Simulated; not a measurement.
Reading a saddle point

A first-order saddle point of SnH₇OF, singlet, PBE0-D4/def2-TZVP, with one imaginary mode of 784i cm⁻¹:

Sn1  (-0.832, 1.179, -0.147)
H2  (-0.253, -0.476, -1.018)
H3  (-1.734, 1.239, -1.630)
H4  (-1.994, 1.047, 1.088)
H5  (0.242, 2.495, -0.200)
H6  (1.165, -0.813, 0.782)
F7  (0.531, 0.302, 1.263)
H8  (0.434, -1.018, -0.634)
O9  (1.367, -1.554, 0.073)
H10  (1.075, -2.402, 0.423)
(Å)

Program: an electronic-structure code. Basis: def2-TZVPP and def2-QZVPP. Cores are frozen in the correlated methods. Filled d shells of the heavier atoms are correlated. Core potentials replace the inner electrons of the atoms past krypton. The def2 sets are not built for correlating such inner shells, so the correlated values are less sure here. Extrapolation: Hartree–Fock as exp(−7.88 √X), correlation as X^−2.97.

Which contacts change along the imaginary mode, and what lies on either side? (A judgement: the text doesn't fix the answer.)

By the calculation: The step is SnH₄ + H₂O + HF → SnH₃F ([F][SnH3]) + H₂O + H₂, with the molecules in contact on both sides. Shortening one way: Sn1–F7, H2–H8, H6–O9; lengthening the same way: Sn1–H2, H6–F7, H8–O9.
```
  pair  one side (Å)  saddle (Å)  other side (Å)
Sn1–F7          3.17        2.15            1.95
 H2–H8          2.01        0.96            0.75
 H6–O9          1.63        1.04            0.97
Sn1–H2          1.72        1.96            4.90
 H6–F7          0.95        1.37            1.97
 H8–O9          0.96        1.29            3.07
```

Which side is lower, and how far does the saddle lie above each? (Judge from chemistry; the value comes from the calculation.)

The calculation gives: The side with Sn1–F7, H2–H8, H6–O9 short is lower by 3.90 kcal/mol; the saddle lies 36.43 kcal/mol above it and 32.53 kcal/mol above the other (CCSD(T) at an estimated basis limit (MP2 extrapolated from triple and quadruple zeta, plus CCSD(T) − MP2 in triple zeta); electronic energies).

The T1 diagnostic stays at or below 0.014.

Labels in which every atom is bracketed show which atoms are joined, not bond orders.

For scale, one of the runs: CCSD(T)/def2-TZVPP, 210 basis functions, launched by `dft run in.yaml --threads 4 --pin off --events-out ev --progress --plain --max-ram 9574MiB`. Time: 26 s of wall clock on 4 CPU threads of an AMD EPYC 9R45; the host was shared. Peak host memory: 3.4 GiB.
